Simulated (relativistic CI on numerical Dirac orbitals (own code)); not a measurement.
# Inner-shell lines of Xe⁴⁸⁺

These numbers are calculated, not measured: Dirac-Coulomb-Breit CI, KLI orbitals optimised for each configuration, model QED (radiative potential, 1s self-energy scaled to tabulated hydrogen-like ionisation energies), valence Slater integrals scaled by 0.9 (own radial code, finite nucleus).

Configurations in the expansion: 1s²2s²2p², 1s2s²2p³, 1s2s²2p²3p, 1s2s2p³3p, 1s²2s2p³, 1s2s2p⁴. Levels of other configurations are missing.

The table holds the strongest lines. The upper levels have an inner-shell vacancy. Auger decay, open to those above the ionisation limit, is not computed, and radiative decays to configurations outside the model are missing too. Absolute energies can be off by a few tenths of a per cent, and at this charge the scaling can make term splittings too narrow, so close lines can change order. LS names give the leading component, which can be well under half, for lower levels too. Brackets number the levels in order of energy.

```tsv
λ (Å)	Upper	Lower	A (s⁻¹)	gA (s⁻¹)
0.415347	1s2s2p⁴ ⁵P3 [24]	1s²2s2p³ ³D°2 [8]	2.38e+15	1.67e+16
0.41532	1s2s2p⁴ ³D3 [33]	1s²2s2p³ ³P°2 [14]	2.96e+15	2.07e+16
0.41511	1s2s²2p³ ³D°3 [19]	1s²2s²2p² ³P2 [6]	3.13e+15	2.19e+16
0.410951	1s2s2p⁴ ⁵P3 [24]	1s²2s2p³ ³P°2 [4]	2.01e+15	1.41e+16
0.410295	1s2s2p⁴ ³D1 [27]	1s²2s2p³ ³D°1 [5]	8.68e+15	2.60e+16
0.410254	1s2s2p⁴ ³D3 [33]	1s²2s2p³ ³D°3 [9]	4.69e+15	3.28e+16
0.410156	1s2s2p⁴ ³P2 [25]	1s²2s2p³ ³P°2 [4]	7.37e+15	3.68e+16
0.410154	1s2s2p⁴ ⁵P2 [32]	1s²2s2p³ ³D°2 [8]	4.66e+15	2.33e+16
0.410096	1s2s²2p³ ³D°1 [17]	1s²2s²2p² ³P0 [1]	6.23e+15	1.87e+16
0.410081	1s2s2p⁴ ¹P1 [37]	1s²2s2p³ ¹D°2 [12]	8.08e+15	2.42e+16
0.409883	1s2s2p⁴ ³S1 [26]	1s²2s2p³ ³P°2 [4]	4.28e+15	1.28e+16
0.40987	1s2s²2p³ ³S°1 [20]	1s²2s²2p² ³P1 [2]	7.85e+15	2.36e+16
0.409777	1s2s²2p³ ¹D°2 [21]	1s²2s²2p² ¹D2 [3]	7.98e+15	3.99e+16
0.40976	1s2s²2p³ ³P°2 [30]	1s²2s²2p² ³P2 [6]	5.14e+15	2.57e+16
0.409685	1s2s²2p³ ³P°1 [22]	1s²2s²2p² ¹D2 [3]	4.15e+15	1.24e+16
0.409656	1s2s2p⁴ ¹D2 [39]	1s²2s2p³ ¹D°2 [12]	3.64e+15	1.82e+16
0.40965	1s2s2p⁴ ³S1 [40]	1s²2s2p³ ³P°2 [14]	8.02e+15	2.41e+16
0.409639	1s2s2p⁴ ³D2 [35]	1s²2s2p³ ³D°3 [9]	6.09e+15	3.05e+16
0.409541	1s2s2p⁴ ³P1 [34]	1s²2s2p³ ³D°2 [8]	6.69e+15	2.01e+16
0.409371	1s2s²2p³ ¹P°1 [31]	1s²2s²2p² ³P2 [6]	7.90e+15	2.37e+16
```

Timing: the calculation behind this took 0.48 s of wall time on one thread (processor not recorded).
